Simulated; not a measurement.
Values are calculated unless marked as measured or tabulated.
Species: Lv. Configuration: [Rn] 5f14 6d8 7s2 7p6 (a chosen configuration; the ground configuration is not known).

Level of theory: Dirac Kohn-Sham, AM05, spin-unpolarised, spherical densities, finite nucleus; open shells fill j = l - 1/2 first; Fermi nuclear charge, rms radius 6.12 fm (estimated from 0.836 A^(1/3) + 0.57 fm) (a radial shooting solver on a logarithmic mesh with Libxc functionals).

Energy parts (Ry):
part                        energy
total                 -104428.4258
kinetic                155677.7389
electron-nucleus      -295256.3966
Hartree                 36615.4339
exchange-correlation    -1465.2019

Orbitals (lengths in bohr, moments of r in powers of bohr):
orbital,occ.,eigenvalue (Ry),<r^2>
1s1/2,2,-15497.06,0.0001240
2s1/2,2,-3206.828,0.001745
2p1/2,2,-3139.104,0.001096
2p3/2,4,-2161.455,0.002243
3s1/2,2,-867.4361,0.01166
3p1/2,2,-831.3746,0.01006
3p3/2,4,-593.4982,0.01604
3d3/2,4,-534.0746,0.01168
3d5/2,6,-495.3908,0.01317
4s1/2,2,-253.1181,0.05241
4p1/2,2,-234.7829,0.05038
4p3/2,4,-166.1753,0.07419
4d3/2,4,-137.0381,0.06991
4d5/2,6,-126.4238,0.07652
4f5/2,6,-88.27015,0.06465
4f7/2,8,-85.10910,0.06751
5s1/2,2,-68.93461,0.1999
5p1/2,2,-60.46755,0.2051
5p3/2,4,-40.22972,0.2974
5d3/2,4,-27.74774,0.3298
5d5/2,6,-24.96253,0.3609
6s1/2,2,-14.46835,0.7906
6p1/2,2,-11.21872,0.8791
5f5/2,6,-10.04997,0.4642
5f7/2,8,-9.42086,0.4860
6p3/2,4,-6.53807,1.346
6d3/2,4,-2.60952,1.987
6d5/2,4,-2.16832,2.247
7s1/2,2,-1.82653,4.021
7p1/2,2,-0.98836,5.455
7p3/2,4,-0.39968,10.51

The highest occupied level is 7p3/2 at -5.438 eV. The electron density at the nucleus is 5.035e+07 e/bohr^3. The density falls to 0.001 e/bohr^3 at r = 4.92 bohr. Summed over all electrons, <r^2> = 101.2 bohr^2, which gives a Langevin (diamagnetic) susceptibility term of -80.2 x 10^-6 cm^3/mol.

Run time: the run behind this took 0.23 s on one thread (processor not recorded).
